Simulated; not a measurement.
All-electron atom: the thorium ion Th3+ in [Rn] 5f1 (the NIST ground configuration).

All-electron calculation, scalar-relativistic Kohn-Sham, LDA (Slater exchange, Perdew-Wang correlation), spin-polarised, spherical densities, finite nucleus; open shells are filled with parallel spins first (spin-orbit coupling, left out, can overturn this in heavy ions); Fermi nuclear charge, rms radius 5.7848 fm. Program: a radial shooting solver on a logarithmic mesh with Libxc functionals.

Energy parts (eV):
total: -718893.10
kinetic: 836761.91
electron-nucleus: -1810745.22
Hartree: 267054.28
exchange-correlation: -11964.07

Orbitals (lengths in bohr, moments of r in powers of bohr; r(max) is where P^2 peaks):
| orbital | occ. | eigenvalue (eV) | <r^2> | <r> | r(max) | <1/r> |
|---|---|---|---|---|---|---|
| 1s up | 1 | -109846.5 | 0.0002789 | 0.01411 | 0.008461 | 117.8 |
| 1s down | 1 | -109846.5 | 0.0002789 | 0.01411 | 0.008461 | 117.8 |
| 2s up | 1 | -20388.17 | 0.004178 | 0.05927 | 0.05000 | 27.76 |
| 2s down | 1 | -20388.16 | 0.004178 | 0.05927 | 0.05000 | 27.76 |
| 2p up | 3 | -17085.05 | 0.003691 | 0.05488 | 0.04244 | 23.48 |
| 2p down | 3 | -17085.05 | 0.003691 | 0.05488 | 0.04244 | 23.48 |
| 3s up | 1 | -5123.205 | 0.02677 | 0.1529 | 0.1413 | 10.25 |
| 3s down | 1 | -5123.137 | 0.02677 | 0.1529 | 0.1413 | 10.25 |
| 3p up | 3 | -4200.443 | 0.02845 | 0.1566 | 0.1435 | 9.041 |
| 3p down | 3 | -4200.373 | 0.02845 | 0.1566 | 0.1435 | 9.041 |
| 3d up | 5 | -3368.201 | 0.02365 | 0.1422 | 0.1171 | 8.412 |
| 3d down | 5 | -3368.145 | 0.02365 | 0.1422 | 0.1171 | 8.412 |
| 4s up | 1 | -1300.455 | 0.1244 | 0.3321 | 0.3151 | 4.468 |
| 4s down | 1 | -1300.402 | 0.1244 | 0.3321 | 0.3151 | 4.468 |
| 4p up | 3 | -998.5011 | 0.1445 | 0.3567 | 0.3357 | 3.952 |
| 4p down | 3 | -998.4530 | 0.1445 | 0.3567 | 0.3357 | 3.952 |
| 4d up | 5 | -684.2438 | 0.1583 | 0.3709 | 0.3391 | 3.569 |
| 4d down | 5 | -684.1919 | 0.1583 | 0.3709 | 0.3391 | 3.569 |
| 4f up | 7 | -347.5129 | 0.1611 | 0.3703 | 0.2959 | 3.221 |
| 4f down | 7 | -347.4388 | 0.1610 | 0.3703 | 0.2959 | 3.221 |
| 5s up | 1 | -300.8521 | 0.5439 | 0.6976 | 0.6596 | 1.997 |
| 5s down | 1 | -300.5975 | 0.5435 | 0.6973 | 0.6594 | 1.998 |
| 5p up | 3 | -208.5749 | 0.6930 | 0.7858 | 0.7326 | 1.725 |
| 5p down | 3 | -208.2370 | 0.6922 | 0.7853 | 0.7324 | 1.726 |
| 5d up | 5 | -109.2714 | 0.9886 | 0.9327 | 0.8358 | 1.416 |
| 5d down | 5 | -108.8306 | 0.9872 | 0.9320 | 0.8352 | 1.417 |
| 5f up | 1 | -23.1758 | 2.993 | 1.571 | 1.167 | 0.8413 |
| 5f down | 0 | -22.6863 | 3.032 | 1.579 | 1.166 | 0.8385 |
| 6s up | 1 | -65.6498 | 2.646 | 1.540 | 1.417 | 0.8523 |
| 6s down | 1 | -65.1223 | 2.652 | 1.542 | 1.417 | 0.8512 |
| 6p up | 3 | -43.2873 | 3.898 | 1.867 | 1.685 | 0.6900 |
| 6p down | 3 | -42.8429 | 3.918 | 1.871 | 1.687 | 0.6880 |

The highest occupied level is 5f up at -23.176 eV. The electron density at the nucleus is 5.702e+06 e/bohr^3 (large components only). The spin density at the nucleus is -3.314 e/bohr^3 (1s 0.008, 2s -0.229, 3s -1.154, 4s 0.923, 5s -6.362, 6s 3.500). The density falls to 0.001 e/bohr^3 at r = 3.67 bohr. Spin moment in Bohr magnetons: 1.

The run behind this took 3.1 s of wall time on one thread (processor not recorded).
